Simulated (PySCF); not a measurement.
## How the electrostatic solvation energy scales with the dielectric constant

System: HClTe (SMILES Cl[TeH]), singlet, geometry from GFN2-xTB (core potentials on Te). Level: B3LYP/def2-SVP (PySCF). Sums are taken with unrounded values, so a last digit can differ.

IEF-PCM at a fixed geometry gives E(solvent) - E(gas) = -2.92 kcal/mol in water (ε = 78.3553). Other solvents: dimethylsulfoxide (ε = 46.826), methanol (ε = 32.613), tetrahydrofuran (ε = 7.4257).

Estimate the other solvents by scaling with f(ε) = (ε - 1)/(2ε + 1) (Onsager, for a dipole).

f = 0.4905 for water; each estimate is -2.92 × f(ε)/0.4905.
| solvent | f(ε) | estimate (kcal/mol) | IEF-PCM run (kcal/mol) |
|---|---|---|---|
| dimethylsulfoxide | 0.4842 | -2.88 | -2.87 |
| methanol | 0.4774 | -2.84 | -2.83 |
| tetrahydrofuran | 0.4054 | -2.41 | -2.35 |
The scaling leaves out higher multipoles, the cavity's shape and the solute's polarisation. Cavity and dispersion terms are in neither column.
